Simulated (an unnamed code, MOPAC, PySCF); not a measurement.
Isomers of CH3BN2. All species are isolated molecules in the gas phase. One relaxed conformer stands for each flexible species; it need not be the lowest. Strings in code marks are SMILES.

Quantity: electronic energy of isomers of CH3BN2 relative to `N#CBN`, in kcal/mol. The restricted reference of `[H]/N=C\B=N` is unstable towards unrestricted orbitals. Semi-empirical values (MOPAC) are differences of heats of formation.

Level 1: frozen-core CCSD(T)/cc-pVTZ // r2SCAN-D4/def2-TZVP (unnamed code)
Level 2: PBE-D3(BJ)/def2-TZVP // r2SCAN-D4/def2-TZVP (PySCF)
Level 3: frozen-core MP2/cc-pVTZ // r2SCAN-D4/def2-TZVP (unnamed code)
Level 4: PM6 // r2SCAN-D4/def2-TZVP (MOPAC)

```json
[
 {"species": "`BN=C=N`", "level 2": "24.7", "level 3": "36.9", "level 4": "32.1"},
 {"species": "`[H]/N=C\\B=N`", "level 2": "32.6", "level 3": "39.5", "level 4": "25.8"},
 {"species": "`[H]/N=B/N=C`", "level 2": "23.2", "level 3": "31.8", "level 4": "19.4"}
]
```

Problem. What does level 1 give for each, and how far do the other levels lie from it on average?

Solution. 
- `BN=C=N`: 36.9
- `[H]/N=C\B=N`: 37.7
- `[H]/N=B/N=C`: 30.5
Mean absolute difference from level 1, which has limits of its own, over these rows (drawn at random from the members that have all these levels): level 2 8.20 kcal/mol, level 3 1.07 kcal/mol, level 4 9.24 kcal/mol.
